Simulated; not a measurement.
The numbers below are computed, except where a source is named.
Species: the hafnium ion Hf+. Configuration: [Xe] 4f14 6s2 6p1 (not the ground configuration). Code: a radial shooting solver on a logarithmic mesh with Libxc functionals. Model: non-relativistic Kohn-Sham, PBE, spin-polarised, spherical densities, point nucleus; open shells are filled with parallel spins first (spin-orbit coupling, left out, can overturn this in heavy ions); relativity is left out, which matters for an element this heavy.

Local quantities along the radius. ELF = 1/(1 + alpha^2) is the electron localisation function; alpha = (tau - tau_W)/tau_unif compares the Pauli kinetic energy density with that of the uniform gas (summed over spins); -r V(r) is the screened charge that the Kohn-Sham potential of spin up presents (atomic units).

r (bohr)    ELF    alpha  -r V(r)
0.001515  0.999  0.02533    71.41
0.002069  0.999  0.02821    71.18
0.002827  0.999  0.03269    70.86
0.003831  0.998  0.03976    70.45
0.005234  0.997  0.05230    69.87
0.00715   0.994  0.07602    69.10
0.009769  0.984   0.1260    68.07
0.01335   0.943   0.2452    66.73
0.01809   0.776   0.5377    65.04
0.02471   0.434    1.142    62.83
0.03376   0.339    1.396    60.06
0.04612   0.572   0.8648    56.72
0.063     0.723   0.6197    52.67
0.08539   0.549   0.9068    48.00
0.1167    0.368    1.310    42.56
0.1594    0.634   0.7604    36.70
0.2177    0.652   0.7308    30.49
0.2951    0.269    1.647    24.30
0.4031    0.585   0.8423    18.31
0.5507    0.702   0.6520    12.94
0.7523    0.401    1.223    8.867
1.028     0.388    1.256    6.146
1.393     0.605   0.8081    4.401
1.903     0.231    1.825    3.136
2.6       0.184    2.105    2.413
3.552     0.821   0.4665    2.133
4.852     0.693   0.6654    1.690
6.576     0.151    2.370    1.486
8.984     0.004    16.22    1.254

On this mesh the ELF has minima near r = 0.029, 0.12, 0.30, 0.88, 2.2 bohr, which separate the shells, and maxima near 0.063 (0.72), 0.19 (0.71), 0.47 (0.71), 1.4 (0.60), 4.1 (0.83).

The run behind this took 0.34 s of wall time on one thread of Arm Neoverse N1. The host was shared with other jobs.
